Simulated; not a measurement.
A structure relaxed at r2SCAN-D4/def2-SVP, charge 0, singlet:

```xyz
29

Fe    0.000    0.000    0.000
C     0.951    1.624    0.389
N     1.535    2.621    0.627
C    -0.951   -1.625   -0.389
N    -1.532   -2.622   -0.628
N     0.408    0.236   -1.970
C    -0.838    0.691   -2.615
C    -1.492    1.707   -1.696
N    -1.677    1.071   -0.379
H     1.141    0.941   -2.087
H     0.726   -0.626   -2.418
H    -0.670    1.124   -3.618
H    -1.490   -0.191   -2.722
H    -0.819    2.568   -1.551
H    -2.438    2.075   -2.133
H    -2.487    0.444   -0.403
H    -1.858    1.791    0.323
N    -0.406   -0.232    1.971
C     0.481   -1.300    2.469
C     1.848   -1.098    1.843
N     1.675   -1.074    0.378
H    -0.214    0.643    2.466
H    -1.379   -0.488    2.151
H     0.556   -1.317    3.572
H     0.054   -2.260    2.135
H     2.254   -0.116    2.138
H     2.552   -1.881    2.180
H     1.558   -2.028    0.024
H     2.511   -0.677   -0.056
```

Task: Give its formula, name or SMILES and point group.

Result: trans-Fe(CN)2(en)2 (C₆H₁₆FeN₆). Point group D2 (tolerance 0.1 Å).

Task: Summarise the bond lengths by kind (pairs closer than 1.2 times the sum of covalent radii, bridged metal pairs left out).

Result: 6 × C–N 1.18 to 1.47 Å; 4 × Fe–N 2.03 Å; 2 × C–C 1.52 Å; 2 × C–Fe 1.92 Å; 8 × C–H 1.10 to 1.11 Å; 8 × H–N 1.02 Å. The metal has 6 neighbours: C 1.92 Å, C 1.92 Å, N 2.03 Å, N 2.03 Å, N 2.03 Å, N 2.03 Å.

The restricted singlet is unstable towards broken spin symmetry in Hartree–Fock (as tested in another run); at r2SCAN-D4/def2-SVP this wasn't settled.

The r2SCAN-D4/def2-SVP relaxation behind this (29 atoms in its input) took 21 s of wall time on one NVIDIA H100 GPU, with 2 threads of AMD EPYC 7R13. Command: `dft run in.yaml --threads 2 --pin off --events-out ev --progress --plain --max-ram 22528MiB --backend cuda --devices 0, --max-vram 18GiB`. The host and GPU were shared, and the program was a development build.
